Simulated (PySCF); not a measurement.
Species: C6H8NPS.
Cartesian coordinates in Å at the PBE0-D3(BJ)/def2-SVP level; atoms count from 1:
```
atom  x, y, z in Å
C1     3.238    0.797    0.458
S2     2.695   -0.667   -0.437
C3     0.938   -0.551   -0.423
C4     0.234    0.510    0.172
N5    -1.084    0.641    0.212
C6    -1.924   -0.239   -0.320
C7    -3.386    0.075   -0.171
P8    -1.475   -1.713   -1.170
C9     0.246   -1.590   -1.051
H10    2.939    1.726   -0.050
H11    2.878    0.800    1.497
H12    4.335    0.741    0.466
H13    0.790    1.320    0.655
H14   -3.615    1.043   -0.646
H15   -4.024   -0.699   -0.621
H16   -3.644    0.172    0.895
H17    0.834   -2.397   -1.504
```

Computed with PySCF at PBE0/pcSseg-1 and B3LYP/def2-SVPD, non-relativistic, on one gas-phase PBE0-D3(BJ)/def2-SVP geometry that isn't relaxed in the solvent. The solvent is an IEF-PCM continuum (Bondi radii, 1.10 Å for H, scaled by 1.2). Only the electrostatic response of the medium enters.

Gas phase at PBE0/pcSseg-1: HOMO -6.45 eV, LUMO -1.79 eV, dipole 1.77 D.

Question: What does the continuum do to the energy, the frontier levels and the dipole at PBE0/pcSseg-1 in chloroform and acetone?

Answer: 
```csv
solvent,ε,E(solvent) − E(gas) (kcal/mol),polarisation term (kcal/mol),distortion of the solute (kcal/mol),HOMO (eV),LUMO (eV),dipole (D)
chloroform,4.711,-4.02,-4.40,0.38,-6.42,-1.81,2.19
acetone,20.49,-5.39,-6.08,0.69,-6.43,-1.84,2.32
```

Polarisation term: ½ Σ q·V over the induced surface charges. Distortion: the rise of the solute's own energy as its density leaves the gas-phase optimum. From chloroform to acetone the lowering changes by a factor 1.34, Onsager's factor (ε − 1)/(2ε + 1) by 1.30 and ε itself by 4.3.

Question: Which radius a makes the point-dipole formula ΔE = −[(ε − 1)/(2ε + 1)]·μ²/a³ give the value in acetone, with the gas-phase dipole?

Answer: μ = 0.697 au and |ΔE| = 0.00858 Eh give a = 1.57 Å; the farthest nucleus lies 4.44 Å from the centroid of the nuclei, so such a sphere wouldn't even hold the nuclei. The formula assumes a rigid point dipole at the centre of a sphere.

Question: Give the dipole vector in the frame of the coordinates (D, pointing from negative to positive charge), gas and acetone.

Answer: Gas (1.36, 0.95, 0.62), solvent (1.83, 1.19, 0.78). Its length changes by +31 % and its direction by 2°.

Question: Which ESP-fitted charges (PBE0/pcSseg-1) respond most in acetone (means over atoms taken as equivalent)?

Answer: 
| atoms | environment | gas (e) | solvent (e) | change |
| --- | --- | --- | --- | --- |
| N5 | pyridine-type nitrogen | -0.782 | -0.870 | -0.088 |
| C4 | aromatic CH next to a ring nitrogen | +0.610 | +0.672 | +0.062 |
| C3 | substituted aromatic carbon | -0.430 | -0.476 | -0.046 |
| C6 | substituted aromatic carbon | +0.728 | +0.768 | +0.040 |
| P8 | phosphorus bonded to 2 C | -0.298 | -0.338 | -0.040 |
| C9 | aromatic CH carbon | +0.082 | +0.117 | +0.035 |
| S2 | sulfide sulfur | -0.091 | -0.121 | -0.030 |
| C7 | benzylic-type carbon | -0.680 | -0.702 | -0.022 |
| C1 | S-methyl carbon | -0.313 | -0.300 | +0.013 |
| H10/H11/H12 | methyl hydrogen | +0.142 | +0.152 | +0.010 |
| H14/H15/H16 | methyl hydrogen | +0.184 | +0.193 | +0.009 |
| H17 | aromatic hydrogen | +0.168 | +0.177 | +0.009 |

Question: Which Mayer bond orders change most in acetone?

Answer: 
| bond | length (Å) | gas | solvent | change |
| --- | --- | --- | --- | --- |
| C4–N5 | 1.325 | 1.509 | 1.496 | -0.013 |
| C3–C4 | 1.405 | 1.270 | 1.282 | +0.012 |
| C1–S2 | 1.800 | 1.010 | 0.999 | -0.011 |
| N5–C6 | 1.327 | 1.424 | 1.413 | -0.011 |
| S2–C3 | 1.762 | 1.068 | 1.058 | -0.010 |
| C4–H13 | 1.094 | 0.973 | 0.965 | -0.008 |
| C1–H12 | 1.099 | 0.951 | 0.944 | -0.007 |
| C9–C3 | 1.397 | 1.395 | 1.390 | -0.005 |

Gas phase at B3LYP/def2-SVPD: HOMO -6.22 eV, LUMO -1.95 eV, dipole 1.69 D.

Question: What does the continuum do to the energy, the frontier levels and the dipole at B3LYP/def2-SVPD in acetone?

Answer: 
```json
{"solvent": "acetone", "ε": "20.49", "E(solvent) − E(gas) (kcal/mol)": "-5.07", "polarisation term (kcal/mol)": "-5.86", "distortion of the solute (kcal/mol)": "0.79", "HOMO (eV)": "-6.18", "LUMO (eV)": "-1.96", "dipole (D)": "2.25"}
```

Question: How does the static polarisability (B3LYP/def2-SVPD, frozen core, with the continuum's full static response) change?

Answer: 
```json
{"medium": "gas", "isotropic (au)": "131.0", "principal values (au)": "79.0, 126.5, 187.5", "⟨r²⟩ of the electrons (bohr²)": "1935.1"}
{"medium": "acetone", "isotropic (au)": "189.8", "principal values (au)": "114.8, 191.5, 263.1", "⟨r²⟩ of the electrons (bohr²)": "1933.8"}
```

The isotropic value in acetone is 1.45 times the gas-phase one; no cavity-field correction is applied. ⟨r²⟩ is taken about the centre of nuclear charge.

Wall-clock times with 17 atoms in the input: PBE0/pcSseg-1 NMR shielding (3 runs), 28 to 46 s each; TDDFT B3LYP/def2-SVPD (2 runs), 41 s to 5.5 min each. They ran on one thread of Intel Xeon 6975P-C. Each time covers all that its run computed. The hosts were shared with other jobs, which can slow a run.
